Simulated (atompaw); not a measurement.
# cobalt (Co): PAW (atompaw) pseudisation with PBE, scalar-relativistic reference atom.

atompaw 4.2.0.5 input, output lines left out:

```
Co 27
GGA-PBE scalarrelativistic loggrid 1500 logderivrange -10 5 376
4 4 3 0 0 0
4 1 0
3 2 7
0 0 0
c
c
v
v
c
v
v
v
2
1.40 1.40 1.35 1.20
n
n
y
0.05
n
custom polynom2 7 10 vanderbiltortho sinc
3 0 troulliermartins
1.30
1.40
0.90
1.40
1.40
1.40
```

All-electron outer shells of the reference configuration (PBE, scalar-relativistic, ld1.x):

| shell | level (eV) | outermost node (bohr) | outermost maximum (bohr) |
| --- | --- | --- | --- |
| 2s | -899.00 | 0.08 | 0.21 |
| 2p | -769.94 | – | 0.17 |
| 3s | -102.40 | 0.31 | 0.66 |
| 3p | -65.64 | 0.28 | 0.68 |
| 3d | -8.20 | – | 0.66 |
| 4s | -5.47 | 0.96 | 2.32 |
| 4p | -1.28 | 1.05 | 3.25 |

Calculated quality:

```
Lowest eigenvalue of the overlap operator                : 0.57 (p channel)
Overlap eigenvalues printed by atompaw (projector basis) : 0.844, 1.3, 1.35, 106, 1.67e+04, 7.67e+09
Share of each valence orbital outside the PAW sphere     : 3s 3 %, 4s 95 %, 3p 6 %, 4p 98 %, 3d 23 %
```

A Bessel basis up to 400 Ry misses an occupied level by 0.28 Ry, so cutoffs and ghosts were not judged.

Generation and tests took about 7.5 s on one core of a shared server CPU.
